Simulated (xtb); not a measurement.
Cl$_{3}$SW, doublet, from a rough starting geometry (GFN-xTB shapes and energies of metal compounds can be far from the true ones) (the multiplicity is a formal guess).

xtb was given this input:
```
$ xtb mol.xyz --gfn 2 --uhf 1 --opt vtight --json

# file mol.xyz
5

W      0.22773283    -0.01915283     0.09974059
S      1.64104258    -0.87931502    -1.26094020
Cl     0.69851298     0.81164405     2.04840159
Cl    -0.95665397     1.48071949    -1.13785053
Cl    -1.50306511    -1.47300511     0.19658114
```

### Question
What total energy at the end of the optimisation does GFN2-xTB (xtb 6.7.1) give?

### Answer
-19.5175 Eh

### Question
Predict the dipole moment from GFN2-xTB.

### Answer
3.58 D
